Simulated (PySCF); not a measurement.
Choosing a molecule for a target property.

Each SMILES stands for a single optimised conformer of the isolated species, non-relativistic unless stated. Electronic properties by PySCF.

The conformers computed, where there is a choice (atom-mapped SMILES and torsion angles):
- `[O+:1]#[C:2][CH2:3][CH:4]1[CH2:5][CH2:6]1`: C2–C3–C4–C5 -140°
- `[CH:1]#[C:2][c:3]1[cH:4][o:5][c:6]([C:7](=[O:8])[Cl:9])[cH:10]1`: O5–C6–C7–O8 180°
- `[CH:1]#[C:2][C:3]#[C:4][C@@H:5]([C:6]#[N:7])[N:8]=[CH2:9]`: C4–C5–N8–C9 -107°
- `[N:1]#[C:2][CH2:3]/[CH:4]=[C:5]1[CH:6]=[C:7]/1[C:8]#[N:9]`: C2–C3–C4–C5 111°
- `[CH2:1]=[CH:2][S:3][CH2:4][CH2:5][CH2:6][SiH3:7]`: C1–C2–S3–C4 0°, C2–S3–C4–C5 179°, S3–C4–C5–C6 179°, C4–C5–C6–Si7 -179°
- `[CH3:1][O:2][C:3](=[O:4])[C:5]#[C:6][CH2:7][C:8]#[N:9]`: C1–O2–C3–O4 0°
- `[F:1][CH2:2][CH2:3][C@H:4]([F:5])[SiH2:6][SiH3:7]`: F1–C2–C3–C4 -69°, C2–C3–C4–F5 -68°, C3–C4–Si6–Si7 172°

The conformers of `CO[Si]1(O)SCCS1` aren't listed.

Problem. Wanted: HOMO energy between -8.6 eV and -8.1 eV (CAM-B3LYP/def2-SVPD) and lowest triplet excitation (Tamm–Dancoff) above 3.3 eV (TDA CAM-B3LYP/def2-SVPD), at GFN2-xTB geometries. Which candidate meets both?
A. `[O+]#CCC1CC1`
B. `C#CC#C[C@@H](C#N)N=C`
C. `N#CC/C=C1C=C/1C#N`
D. `CO[Si]1(O)SCCS1`
E. `C(Cl)(c1occ(c1)C#C)=O`
F. `N#CC#CC1=CNC=C1`

Solution. D. Computed values:
| species | HOMO energy | lowest triplet excitation (Tamm–Dancoff) |
| --- | --- | --- |
| [O+]#CCC1CC1 | -15.07 eV | 5.13 eV |
| C#CC#C[C@@H](C#N)N=C | -9.09 eV | 3.85 eV |
| C(Cl)(c1occ(c1)C#C)=O | -8.69 eV | 3.14 eV |
| N#CC/C=C1C=C/1C#N | -8.47 eV | 2.58 eV |
| CO[Si]1(O)SCCS1 | -8.15 eV | 4.96 eV |
| N#CC#CC1=CNC=C1 | -8.03 eV | 3.46 eV |

Problem. Wanted: HOMO–LUMO gap below 8 eV (CAM-B3LYP/def2-SVPD) and static isotropic polarisability above 102 au (CAM-B3LYP/def2-SVPD), at GFN2-xTB geometries. Which candidate meets both?
A. `N#CC/C=C1C=C/1C#N`
B. `CO[Si]1(O)SCCS1`
C. `C(#N)C#Cc1c[nH]cc1`
D. `[O+]#CCC1CC1`
E. `C#Cc1coc(C(=O)Cl)c1`

Solution. E. Computed values:
```
            species  HOMO–LUMO gap  static isotropic polarisability
  N#CC/C=C1C=C/1C#N        6.76 eV                          89.9 au
C#Cc1coc(C(=O)Cl)c1        7.35 eV                         105.5 au
 C(#N)C#Cc1c[nH]cc1        7.72 eV                         101.0 au
       [O+]#CCC1CC1        8.60 eV                          53.7 au
    CO[Si]1(O)SCCS1        8.75 eV                         103.0 au
```

Problem. Wanted: smallest rotational constant below 0.6 GHz (GFN2-xTB) and dipole moment below 1.6 D (B3LYP/def2-SVPD), at GFN2-xTB geometries. Which candidate meets both?
A. `N#CCC#CC(=O)OC`
B. `O1C(F)(F)OC(=O)C=C1`
C. `FCC[C@H](F)[SiH2][SiH3]`
D. `S(CCC[SiH3])C=C`

Solution. D. Computed values:
| species | smallest rotational constant | dipole moment |
| --- | --- | --- |
| S(CCC[SiH3])C=C | 0.504 GHz | 1.28 D |
| N#CCC#CC(=O)OC | 0.568 GHz | 1.74 D |
| FCC[C@H](F)[SiH2][SiH3] | 0.652 GHz | 1.56 D |
| O1C(F)(F)OC(=O)C=C1 | 1.252 GHz | 4.24 D |

Wall-clock times: TDDFT CAM-B3LYP/def2-SVPD (6 runs, 13 to 16 atoms), 32 s to 2 min each; TDDFT B3LYP/def2-SVPD (4 runs, 11 to 19 atoms), 52 s to 2 min each. They ran on one thread of various Arm Neoverse and Intel Xeon processors (where recorded). This isn't a like-for-like benchmark. Some hosts were shared with other jobs, which can slow a run.
